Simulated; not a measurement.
Problem. All-electron atom: U36+ in [Kr] 4d10 4f10. All-electron calculation, Dirac Kohn-Sham, PBE, spin-unpolarised, spherical densities, finite nucleus; open shells fill j = l - 1/2 first; Fermi nuclear charge, rms radius 5.8571 fm. Program: a radial shooting solver on a logarithmic mesh with Libxc functionals. Some entries of the table are withheld. Estimate them.

orbital,occ.,eigenvalue (hartree),<r^2> (bohr^2)
1s1/2,2,-4296.778,0.0002621
2s1/2,2,-840.0995,0.003858
2p1/2,2,-812.6891,0.002655
2p3/2,4,-671.9429,0.003818
3s1/2,2,-245.7429,0.02484
3p1/2,2,-233.1358,0.02228
3p3/2,4,-200.5189,0.02830
3d3/2,4,-180.3232,0.02121
3d5/2,6,-173.6862,0.02281
4s1/2,2,-93.80051,0.1105
4p1/2,2,(1),0.1093
4p3/2,4,(2),0.1328
4d3/2,4,(3),(4)
4d5/2,6,(5),(6)
4f5/2,6,-56.25160,(7)
4f7/2,4,-55.76229,(8)

Solution. 
(1) 4p1/2 eigenvalue (hartree): -88.07094
(2) 4p3/2 eigenvalue (hartree): -78.99111
(3) 4d3/2 eigenvalue (hartree): -69.81557
(4) 4d3/2 <r^2> (bohr^2): 0.1286
(5) 4d5/2 eigenvalue (hartree): -68.07434
(6) 4d5/2 <r^2> (bohr^2): 0.1355
(7) 4f5/2 <r^2> (bohr^2): 0.1191
(8) 4f7/2 <r^2> (bohr^2): 0.1220

Timing: the run behind this took 0.08 s of wall time on one thread (processor not recorded).
